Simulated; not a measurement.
Relaxation path of GeH4 (multiplicity 3). Method: r2SCAN/def2-TZVP, unrestricted.

```xyz
5

Ge     0.0149    -0.0148    -0.0180
H     -0.6085    -0.8573    -1.0898
H      0.5687    -0.8543     1.1380
H     -1.0626     0.9018     0.5532
H      1.0875     0.8245    -0.5834
```
Charge 0, spin multiplicity 3.

Energy above the end point at the optimiser's evaluations (trial steps that it rejected included):

```
evaluation | kcal/mol
        1 | ############################## 101.91
        3 | ######## 27.37
        5 | ### 9.52
        6 | # 4.46
        8 |  0.52
       10 |  0.21
       12 |  0.05
       14 |  0.01
       16 |  0.00
       17 |  0.00
       19 |  0.00
       21 |  0.00
```

Distances along the way (Å):

```
evaluation  H3–H4  Ge1–H3
----------  -----  ------
1            2.47    1.53
5            3.02    2.85
9            3.22    3.54
13           3.92    4.23
17           4.21    4.52
21           4.27    4.58
```

Outcome: it ends as separated GeH3 + H (closest contact H3···H4 4.3 Å), SMILES [GeH3].[H]; not converged to a minimum (a soft mode at 29i cm⁻¹ is left) (C1). Which piece holds the spin is not read from the run. Distances between the pieces and their soft modes are only loosely converged. At this level the state lies 86.8 kcal/mol above the end found at multiplicity 1. <S²> = 2.00.
